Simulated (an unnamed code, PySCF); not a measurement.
Gas-phase reaction in SMILES: C1C[N-]1 -> [CH-]=NC
Structures are relaxed separately at B3LYP-D3(BJ)/def2-TZVP in the unnamed code.

Wanted: isomerisation energy (electronic energy difference), in kcal/mol. Valence correlation only, unless marked. Spin-orbit coupling is left out. Non-relativistic. Anions need diffuse functions: aug- sets have them; def2-D sets add few; the other sets have none. CBS(X,Y): correlation extrapolated as X^-3; Hartree-Fock from the larger set. The bracket is a focal-point correction in the basis named.

Level to compare with: RI-MP2/CBS(aug-cc-pVTZ,aug-cc-pVQZ)+[CCSD(T)-MP2]/aug-cc-pVTZ (unnamed code), -5.5 kcal/mol. It is a level with limits of its own, and the differences hold the functionals' basis error too.

Question: Rank these functionals by how close they come to RI-MP2/CBS(aug-cc-pVTZ,aug-cc-pVQZ)+[CCSD(T)-MP2]/aug-cc-pVTZ, closest first: CAM-B3LYP/def2-TZVPD (unnamed code); r2SCAN0/def2-TZVPD (unnamed code); BP86/def2-TZVPD (PySCF).

Answer: CAM-B3LYP/def2-TZVPD (range-separated hybrid, -5.4 kcal/mol, difference 0.1), BP86/def2-TZVPD (GGA, -2.8 kcal/mol, difference 2.7), r2SCAN0/def2-TZVPD (hybrid meta-GGA, -0.5 kcal/mol, difference 5.0)
